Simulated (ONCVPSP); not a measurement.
# Scattering properties, ONCV potential for curium (Cm)

Cm, optimised norm-conserving Vanderbilt (ONCV), made with ONCVPSP 4.0.1 (PBE, fully relativistic). Core [Xe] 4f14 5d10, reference 5f7 6s2 6p6 6d2 7s1. Waves: 6s+7s: rc 1.90 bohr, ncon 4, nbas 8, qcut 5.8 1/bohr, 2 projectors; 6p: rc 2.30 bohr, ncon 4, nbas 9, qcut 4.6 1/bohr, 2 projectors, debl 0.8 Ha; 6d: rc 2.45 bohr, ncon 4, nbas 8, qcut 4.6 1/bohr, 3 projectors, debl 2.3 Ha; 5f: rc 1.15 bohr, ncon 4, nbas 9, qcut 10.3 1/bohr, 2 projectors, debl 1.6 Ha. Local part: polynomial inside 0.95 bohr (lpopt 3, dvloc0 -1 Ha). Core correction: none.

Open shells are filled in proportion to 2j + 1.

In the p channel the program set the typed energies aside and used -0.826, 0.250 Ha (j = l + 1/2; the other j can differ).

The phase is arctan(r·R′/R) of the radial function R(r), unwrapped; energies in Ha, scanned from -4 to 5 Ha. A pole is an energy at which the radial function vanishes at the test radius. The pseudo phase is shifted by a multiple of π to meet the all-electron one at the reference energy, and phase errors are pseudo minus all-electron; the curves can meet again beyond the range given. Levels narrower than the energy grid can be missing from the lists of poles. Where the grid stepped over a known ghost or core level, its pole and its step of π were put in at the level’s energy.

Task: For each channel, where are the poles, and over which energies does the pseudopotential scatter like the atom?

Result:

| channel | radius (bohr) | reference energy (Ha) | poles, all-electron | poles, pseudo | unbroken range about the reference energy with phases within 0.05 rad | phase error 1 Ha above the reference energy (rad) |
| --- | --- | --- | --- | --- | --- | --- |
| s | 1.92 | -0.16 | -1.39 | -1.39 | the whole range | -0.000 |
| p3/2 | 2.33 | -0.83 | -0.29 | -3.54, -0.29, 4.74 | above -3.5 | +0.000 |
| p1/2 | 2.33 | -1.26 | -0.98, 4.03 | -1.48, -0.98, 3.96 | above -1.5 | +0.000 |
| d5/2 | 2.49 | -0.05 | 0.99 | 0.99 | the whole range | -0.000 |
| d3/2 | 2.49 | -0.07 | 0.87 | 0.87 | the whole range | -0.000 |
| f7/2 | 1.16 | -0.19 | 3.13 | 3.13 | the whole range | -0.000 |
| f5/2 | 1.16 | -0.25 | 2.95 | 2.96 | the whole range | +0.000 |

Note: ghosts flagged at negative energy: s at -312.6 eV, p3/2 at -96.5 eV, p1/2 at -40.2 eV, f5/2 at -1644.2 eV; GHOST(+) flagged for d5/2 at 133.4 eV, d3/2 at 149.9 eV. A true bound ghost makes a file unfit for plane-wave use.

Phases in the s channel:

```tsv
E (Ha)	all-electron	pseudo
-3.98	1.206	1.206
-3.50	1.096	1.095
-3.02	0.805	0.805
-2.54	-0.348	-0.348
-2.06	-1.277	-1.277
-1.58	-1.520	-1.520
-1.10	-1.632	-1.632
-0.62	-1.712	-1.712
-0.14	-1.790	-1.790
0.34	-1.887	-1.887
0.82	-2.039	-2.039
1.30	-2.348	-2.350
1.78	-3.066	-3.076
2.26	-3.880	-3.892
2.74	-4.248	-4.257
3.22	-4.415	-4.423
3.70	-4.507	-4.514
4.18	-4.566	-4.574
4.66	-4.608	-4.618
```

Cost: the ONCVPSP run behind this needed 15 s of wall time on one thread (processor not recorded).
